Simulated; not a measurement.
Question: All-electron atom: neutral hassium in [Hg] 5f14 6p4 6d6 7s2 6f2 (not the ground configuration). Method: Dirac Kohn-Sham, PBE, spin-unpolarised, spherical densities, finite nucleus; open shells fill j = l - 1/2 first; Fermi nuclear charge, rms radius 5.97 fm (estimated from 0.836 A^(1/3) + 0.57 fm); computed with a radial shooting solver on a logarithmic mesh with Libxc functionals. Some entries of the table are withheld. Estimate them.

orbital,occ.,eigenvalue (eV),<r> (bohr)
1s1/2,2,-173493.3,0.01052
2s1/2,2,-34641.91,0.04319
2p1/2,2,-33693.26,0.03386
2p3/2,4,-24861.16,0.04655
3s1/2,2,-9192.613,0.1139
3p1/2,2,-8733.908,(1)
3p3/2,4,-6616.688,(2)
3d3/2,4,-5896.842,0.1095
3d5/2,6,-5518.555,0.1158
4s1/2,2,-2578.083,0.2447
4p1/2,2,-2356.633,0.2404
4p3/2,4,-1762.562,0.2822
4d3/2,4,-1416.489,0.2741
4d5/2,6,-1316.870,0.2855
4f5/2,6,-861.6494,0.2655
4f7/2,8,-832.8106,0.2708
5s1/2,2,(3),(4)
5p1/2,2,-556.0887,0.4981
5p3/2,4,-391.5286,0.5823
5d3/2,4,-250.5184,0.6222
5d5/2,6,-226.7504,0.6486
6s1/2,2,-122.3377,1.022
6p1/2,2,-89.5128,(5)
5f5/2,6,-63.9684,0.7877
5f7/2,8,-59.4328,0.8074
6p3/2,2,-57.9599,(6)
6d3/2,4,-21.1378,1.756
7s1/2,2,(7),2.434
6d5/2,2,-18.5967,1.862
7p1/2,0,-11.8256,2.862
7p3/2,0,-7.9314,3.537
7d3/2,0,-2.2524,6.422
7d5/2,0,-2.1053,6.773
6f5/2,2,-0.5853,10.14
6f7/2,0,-0.5820,10.18

Answer: 
(1) 3p1/2 <r> (bohr): 0.1056
(2) 3p3/2 <r> (bohr): 0.1282
(3) 5s1/2 eigenvalue (eV): -652.7130
(4) 5s1/2 <r> (bohr): 0.4883
(5) 6p1/2 <r> (bohr): 1.102
(6) 6p3/2 <r> (bohr): 1.335
(7) 7s1/2 eigenvalue (eV): -19.1407

Timing: the run behind this took 0.23 s of wall time on one thread (processor not recorded).
